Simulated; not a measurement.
All-electron atom: At I in [Hg] 6p5 (the NIST ground configuration). Method: scalar-relativistic Kohn-Sham, LDA (Slater exchange, Perdew-Wang correlation), spin-polarised, spherical densities, finite nucleus; open shells are filled with parallel spins first (spin-orbit coupling, left out, can overturn this in heavy ions); Fermi nuclear charge, rms radius 5.5391 fm; hard spherical wall at 15 bohr; computed with a radial shooting solver on a logarithmic mesh with Libxc functionals.

Normalised radial functions P(r) = r R(r), r in bohr:

```
   r/bohr * 7s up, o 7s down (the largest magnitude, 0.444, reaches the edge; | marks zero, & curves that meet)
 0.001552                             |&
 0.002509                             |&
 0.004087                             |o*
 0.006605                             | &
  0.01067                             |&
  0.01739                             &
   0.0281                           & |
  0.04541                           & |
  0.07398                             &
   0.1196                             |  o*
   0.1948                            &|
   0.3148                        *o   |
   0.5087                             |    &
   0.8287                             |  &
    1.339                  &          |
    2.164                         &   |
    3.526                             |                  &
    5.698                             |                          &
    9.282                             |             *o
       15                             &
```

7s up (empty): eigenvalue -0.733 eV, 6 radial nodes at r = 0.0176, 0.0715, 0.184, 0.409, 0.912, 2.37 bohr, <r> = 6.13 bohr, 90 % of the charge inside 9.11 bohr. 7s down (empty): eigenvalue -0.641 eV, 6 radial nodes at r = 0.0176, 0.0715, 0.184, 0.409, 0.912, 2.37 bohr, <r> = 6.26 bohr, 90 % of the charge inside 9.28 bohr.

The calculation behind this took 0.31 s of wall time on one thread (processor not recorded).
